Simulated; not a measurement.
Kinetic energies: the exact non-interacting value of the Kohn-Sham orbitals and orbital-free approximations, in hartree. Species: He [He]; Ba2+ [Xe]; Fr [Rn] 7s1; Kr [Kr]. Calculated with a radial shooting solver on a logarithmic mesh with Libxc functionals: non-relativistic Kohn-Sham, r2SCAN, spin-polarised, spherical densities, point nucleus; meta-GGA in the generalised Kohn-Sham scheme. Every spin shell is full or empty, so the densities are truly spherical. Functionals are evaluated on that one density, not self-consistently.

| functional | He | Ba2+ | Fr | Kr |
|---|---|---|---|---|
| exact | 2.87260 | 7883.13 | 22475.5 | 2752.25 |
| Thomas-Fermi | 2.5581 | 7477.6 | 21470 | 2591.0 |
| TF + vW | 5.4307 | 10637 | 29207 | 3867.2 |
| TF + vW/5 | 3.1326 | 8109.4 | 23018 | 2846.3 |
| APBEK | 2.8659 | 7890.5 | 22491 | 2755.9 |
| Thakkar | 2.8767 | 7833.4 | 22300 | 2739.5 |
| Pearson | 2.7396 | 7811.7 | 22298 | 2723.5 |
| LKT | 4.5732 | 9331.2 | 25946 | 3352.5 |
| DePristo-Kress | 2.8719 | 7873.0 | 22436 | 2750.7 |

Time and hardware: 4 timed runs behind this took 0.07 to 0.32 s of wall time each, on one thread (processor not recorded).
